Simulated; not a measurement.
**A barrier at the coupled-cluster level**

Start structure (CH14ClFSi4, singlet), relaxed at PBE0-D4/def2-TZVP:

Si1  (-0.384, -0.049, -0.669)
Si2  (1.887, -0.406, -0.204)
Si3  (-1.623, -0.419, 1.282)
Si4  (-0.979, -1.725, -2.189)
C5  (-0.651, 1.674, -1.386)
H6  (1.203, 1.834, 2.676)
Cl7  (0.927, 2.963, 2.118)
H8  (1.867, -0.520, 2.436)
F9  (1.650, 0.013, 3.171)
H10  (2.021, -1.308, 0.995)
H11  (2.610, -1.112, -1.296)
H12  (2.615, 0.847, 0.126)
H13  (-3.075, -0.420, 0.953)
H14  (-1.263, -1.755, 1.832)
H15  (-1.368, 0.616, 2.316)
H16  (-2.434, -1.674, -2.501)
H17  (-0.664, -3.061, -1.614)
H18  (-0.218, -1.569, -3.460)
H19  (-1.707, 1.830, -1.615)
H20  (-0.078, 1.808, -2.305)
H21  (-0.336, 2.431, -0.665)
(Å)

The step: CH₁₂Si₄ ([CH3][Si]([SiH3])([SiH3])[SiH3]) + HCl + HF → CH₁₀Si₃ ([CH3][SiH]([SiH3])[SiH3]) + SiH₃F ([F][SiH3]) + HCl; bonds formed: Si1–H8, Si2–F9; bonds broken: Si1–Si2, H8–F9. Program: an electronic-structure code. Basis: def2-TZVPP and def2-QZVPP. Cores are frozen in the correlated methods. Extrapolation: Hartree–Fock as exp(−7.88 √X), correlation as X^−2.97. Energies below are by CCSD(T) at an estimated basis limit (MP2 extrapolated from triple and quadruple zeta, plus CCSD(T) − MP2 in triple zeta).

What are the electronic barrier and the energy of the step, from the start structure to the end structure? (Judge from chemistry; the value comes from the calculation.)

Computed: Barrier 1.601 eV; step energy -1.174 eV (downhill); reverse barrier, their difference, 2.775 eV. Barrier and step energy count from the start structure, the reverse barrier from the end structure.

The saddle point: One imaginary mode of 975i cm⁻¹.
```tsv
pair	start (Å)	saddle (Å)	end (Å)
Si1–H8	3.86	1.74	1.49
Si2–F9	3.41	2.15	1.61
Si1–Si2	2.35	2.57	4.03
H8–F9	0.93	1.31	2.92
```

Zero-point energy (harmonic, PBE0-D4): ZPE is 3.611 eV at the start and 3.532 eV at the saddle, so the barrier goes from 1.601 to 1.522 eV.

No T1 diagnostic of these runs exceeds 0.014.

Labels in which every atom is bracketed show which atoms are joined, not bond orders.

For scale, one of the runs: CCSD(T)/def2-TZVPP, 468 basis functions, launched by `dft run in.yaml --threads 4 --pin off --events-out ev --progress --plain --max-ram 66560MiB --backend cuda --devices 0, --max-vram 37GiB`. The run took 48 s on 4 CPU threads of an AMD EPYC 7R13 and a share of one NVIDIA H100 (shared host), with 1.2 GiB of host memory at its peak.
